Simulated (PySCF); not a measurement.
Electronic absorption of C3H7FSi

Compound: C3H7FSi.
Atom-mapped SMILES: `[CH2:1]=[CH:2][CH2:3][SiH2:4][F:5]` (hydrogens: H6, H7 on C1; H8 on C2; H9, H10 on C3; H11, H12 on Si4)

Geometry (GFN2-xTB, Å), atoms numbered from 1 in this order:
```
atom  x, y, z in Å
C1     2.0046    0.0176   -0.5559
C2     1.0679   -0.0207    0.3742
C3    -0.2478   -0.7021    0.2246
Si4   -1.6823    0.5380    0.0607
F5    -3.0322   -0.3366   -0.0729
H6     1.8768   -0.4746   -1.5064
H7     2.9370    0.5348   -0.4088
H8     1.2232    0.4822    1.3201
H9    -0.4279   -1.3371    1.0960
H10   -0.2282   -1.3523   -0.6524
H11   -1.6104    1.3142   -1.1673
H12   -1.8795    1.3361    1.2619
```

Computed with TDDFT CAM-B3LYP/def2-SVPD, vertical, gas phase, core orbitals frozen in the response (PySCF 2.14.0, density-fitted response routines).

```json
{"state": "S1", "E (eV)": "6.58", "E (hartree)": "0.2417", "f": "0.123", "|μ| (D)": "2.22", "main configurations (H = HOMO, L = LUMO)": "H→L (91%)"}
{"state": "S2", "E (eV)": "7.09", "E (hartree)": "0.2606", "f": "0.065", "|μ| (D)": "1.55", "main configurations (H = HOMO, L = LUMO)": "H→L+1 (61%), H→L+2 (31%)"}
{"state": "S3", "E (eV)": "7.46", "E (hartree)": "0.2742", "f": "0.214", "|μ| (D)": "2.75", "main configurations (H = HOMO, L = LUMO)": "H→L+2 (54%), H→L+1 (29%), H→L+3 (9%)"}
{"state": "S4", "E (eV)": "7.84", "E (hartree)": "0.2880", "f": "0.022", "|μ| (D)": "0.85", "main configurations (H = HOMO, L = LUMO)": "H→L+4 (50%), H→L+3 (26%), H→L+5 (15%)"}
{"state": "S5", "E (eV)": "7.99", "E (hartree)": "0.2936", "f": "0.083", "|μ| (D)": "1.66", "main configurations (H = HOMO, L = LUMO)": "H→L+4 (45%), H→L+3 (34%), H→L+5 (14%)"}
{"state": "S6", "E (eV)": "8.16", "E (hartree)": "0.3000", "f": "0.0027", "|μ| (D)": "0.29", "main configurations (H = HOMO, L = LUMO)": "H-2→L (37%), H-3→L (24%), H-1→L (11%)"}
{"state": "S7", "E (eV)": "8.24", "E (hartree)": "0.3030", "f": "0.014", "|μ| (D)": "0.66", "main configurations (H = HOMO, L = LUMO)": "H-1→L (68%), H-2→L (15%)"}
{"state": "S8", "E (eV)": "8.56", "E (hartree)": "0.3145", "f": "0.033", "|μ| (D)": "1.00", "main configurations (H = HOMO, L = LUMO)": "H→L+5 (48%), H→L+3 (21%), H→L+6 (16%)"}
```

Triplets (Tamm–Dancoff): T1 4.34 eV, H→L (56%), H→L+2 (28%); T2 6.62 eV, H→L+2 (46%), H→L (31%), H→L+1 (8%); T3 7.07 eV, H→L+1 (77%).

The lowest singlet comes at 188 nm (635 kJ/mol) in the vacuum ultraviolet; it is of moderate strength; its leading configuration is HOMO→LUMO (91%). The strongest level in the table is S3 at 7.46 eV (166 nm, f = 0.214). Löwdin shares by element: HOMO carbon 77%, silicon 7% (atoms not listed hold the other 16%); LUMO carbon 42%, silicon 24% (atoms not listed hold the other 34%). The oscillator strengths of these states sum to 0.555; summed over the whole spectrum of an exact calculation they would give the number of electrons, 48 (Thomas–Reiche–Kuhn). The listed states span 1.98 eV, and the widest gap between neighbours is 0.51 eV (S1 to S2). Of the 8 states listed, 7 reach f = 0.01 and none stays under 0.0005. Only the lowest 8 singlets were computed, as vertical energies without vibronic structure.

One conformer stands for the species.

A run of the TDDFT CAM-B3LYP/def2-SVPD calculation behind this (12 atoms in its input) took 36 s of wall time on one thread of Arm Neoverse N1, with a peak memory of 0.72 GiB. The host was shared with other jobs.
